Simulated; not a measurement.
Two isomers of C2H5BBrCl: A = `CB(Cl)CBr`, B = `CCB(Cl)Br`.

Gas-phase electronic energies from the program, PBE0-D4/def2-TZVP geometries. CBS: MP2 limit from def2 TZ/QZ plus the TZ coupled-cluster correction, frozen cores. DFT in def2-TZVPP. B3LYP here is the variant with VWN-RPA as its local correlation; programs differ in this. For Br outer-core shells are correlated without core-valence functions, which leaves a few kJ/mol of doubt a bond. Scalar relativity is left out up to krypton. Each species was taken in one conformer, which may not be the lowest.

Question: Which isomer does CCSD(T)/CBS put lower? Give the gap. (Estimate.)

Answer: Computed: B, by 78.0 kJ/mol.

Question: Give E(B) − E(A) in kJ/mol with B3LYP-D4, LDA (SPW92), HF/def2-TZVPP, r2SCAN-D4, CCSD/def2-TZVPP, BLYP-D4, PBE0-D4. (Best estimate.)

Answer: the program gave: B3LYP-D4 -72.4, LDA (SPW92) -81.3, HF/def2-TZVPP -76.1, r2SCAN-D4 -77.5, CCSD/def2-TZVPP -76.7, BLYP-D4 -69.2, PBE0-D4 -77.7. None reverses the order clearly.

Question: Does the order hold for the free energy at 298.15 K (harmonic terms from PBE0-D4)? (Best estimate.)

Answer: Computed: Yes: G(B) − G(A) = -74.0 kJ/mol, for one conformer each. Modes under 60 cm⁻¹, often nearly free rotors, make the harmonic entropy too high.

Largest T1 diagnostic: 0.010.

Leaving LDA and LC-ωPBE aside and taking each functional with its dispersion term where it has one, the values, not all of them listed here, spread over 11.8 kJ/mol, from PBE-QIDH to BLYP-D4. LDA lies −5.6 kJ/mol from PBE without D4. At CCSD(T), def2-SVP lies −15.4 kJ/mol from the extrapolated value and def2-TZVPP +1.5 kJ/mol.

Wall-clock times of runs on species here (10 atoms): BLYP-D4/def2-TZVPP single point (2 runs), 2.4 to 2.7 s each; r2SCAN-D4/def2-TZVPP single point (2 runs), 5.5 to 7 s each; CCSD(T)/def2-SVP single point (2 runs), 9 to 11 s each; CCSD(T)/def2-TZVPP single point (2 runs), 3.6 to 4.7 min each. They ran on 4 threads of Arm Neoverse V1 (where recorded). Some hosts were shared, so the times are rough. The program was a development build.
